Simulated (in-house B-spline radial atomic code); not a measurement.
**Ionising Bh⁸⁺ with different functionals**

Computed with a radial B-spline atomic code at the basis-set limit: four-component Dirac-Coulomb Hamiltonian, Fermi nucleus of rms radius 5.97332 fm, spin-restricted, spherical fractional occupations for the functionals. The ionisation energy is the difference of two self-consistent energies, [Rn] 5f13 → [Rn] 5f12, without Breit or QED terms; ε is the level of the shell that loses the electron (mean over j). The electron is taken from both j subshells in proportion to 2j + 1, so the result is a j average, not the step between ground levels.

Hybrids are left out here: with spherical fractional occupations of an open shell their exact exchange keeps a self-interaction that integer-occupation calculations don't have.

```json
{"method": "LDA VWN5", "rung": "LDA", "ΔSCF (eV)": "157.01", "-ε(5f) (eV)": "145.12"}
{"method": "relativistic LDA", "rung": "LDA", "ΔSCF (eV)": "157.30", "-ε(5f) (eV)": "145.41"}
{"method": "LDA PW92", "rung": "LDA", "ΔSCF (eV)": "?", "-ε(5f) (eV)": "?"}
{"method": "LDA exchange-only", "rung": "LDA", "ΔSCF (eV)": "154.84", "-ε(5f) (eV)": "142.97"}
{"method": "PBE", "rung": "GGA", "ΔSCF (eV)": "156.76", "-ε(5f) (eV)": "144.87"}
{"method": "PBEsol", "rung": "GGA", "ΔSCF (eV)": "156.78", "-ε(5f) (eV)": "144.89"}
{"method": "BLYP", "rung": "GGA", "ΔSCF (eV)": "156.40", "-ε(5f) (eV)": "144.51"}
{"method": "RPBE", "rung": "GGA", "ΔSCF (eV)": "156.72", "-ε(5f) (eV)": "144.82"}
{"method": "PW91", "rung": "GGA", "ΔSCF (eV)": "156.85", "-ε(5f) (eV)": "144.95"}
{"method": "BP86", "rung": "GGA", "ΔSCF (eV)": "156.84", "-ε(5f) (eV)": "144.95"}
{"method": "AM05", "rung": "GGA", "ΔSCF (eV)": "?", "-ε(5f) (eV)": "?"}
{"method": "OLYP", "rung": "GGA", "ΔSCF (eV)": "157.66", "-ε(5f) (eV)": "145.73"}
```

Task: What does LDA PW92 give?

Result: ΔSCF 157.00 eV, and -ε(5f) = 145.11 eV.

Task: What does AM05 give?

Result: ΔSCF 156.83 eV, and -ε(5f) = 144.93 eV.

Task: How do they compare with the NIST value?

Result: NIST lists 148 eV ± 2.2 (tabulated theory, ground level to ground level). Errors run from +6.84 to +9.66 eV. The correlated functionals all miss on the same side by more than they spread, so the cause is common to them (Breit-QED terms, spin polarisation, the choice among j levels, multiplet and fine-structure energies, or a listed next ion that isn't the cheapest removal here) and closeness doesn't rank the functionals.

Run times: 12 timed runs behind this took 1.9 to 2.3 s of wall time each (median 2 s), on one thread (processor not recorded).
